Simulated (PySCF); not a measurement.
CH₃Cl₂Si, charge +1, singlet, at a GFN2-xTB geometry (a state made from the parent by changing its charge); PBE0/6-31G, IEF-PCM(water) (PySCF).

This input is right and runs as meant.

Here is a job for PySCF.
```python
from pyscf import gto, scf, dft, solvent

mol = gto.Mole()
mol.atom = '''
    C    -2.07814890   -0.50496965    0.01699818
    Si   -0.25351002   -0.06569968    0.00060308
    Cl    1.09591487   -1.47176341   -0.00434729
    Cl    0.28297339    1.80842910   -0.00660110
    H    -2.54263987   -0.24672193    0.97188308
    H    -2.24839110   -1.57065844   -0.14780349
    H    -2.63203576    0.04367733   -0.74838923
'''
mol.basis = '6-31g'
mol.charge = 1
mol.verbose = 4
mol.build()

mf = dft.RKS(mol)
mf.xc = 'pbe0'
mf = mf.PCM()
mf.with_solvent.method = 'IEF-PCM'
mf.with_solvent.eps = 78.3553
mf.kernel()
```

It converges to -1249.03990 Eh.

Edit:
```diff
 mf = mf.PCM()
-mf.with_solvent.method = 'IEF-PCM'
+mf.with_solvent.method = 'IEFPCM-SMD'
 mf.with_solvent.eps = 78.3553
```

Problem. What does the program do after this edit?

Solution. The model's name is misspelt. The program stops before any SCF cycle: `RuntimeError: Unknown implicit solvent model: IEFPCM-SMD`.

Edit:
```diff
 mf.with_solvent.method = 'IEF-PCM'
-mf.with_solvent.eps = 78.3553
+mf.with_solvent.eps = 'water'
 mf.kernel()
```

Problem. What happens when this is run?

Solution. Eps was given the solvent's name. The program stops before any SCF cycle: `TypeError: unsupported operand type(s) for -: 'str' and 'float'`.

Edit:
```diff
 mf.xc = 'pbe0'
-mf = mf.PCM()
-mf.with_solvent.method = 'IEF-PCM'
-mf.with_solvent.eps = 78.3553
+mf.PCM()
 mf.kernel()
```

Problem. Predict the outcome of the edited job.

Solution. mf.PCM() returns a new object, which wasn't kept. The run ends without an error, but with the wrong result: -1248.94510 Eh against -1249.03990 Eh for the correct input (59.49 kcal/mol).
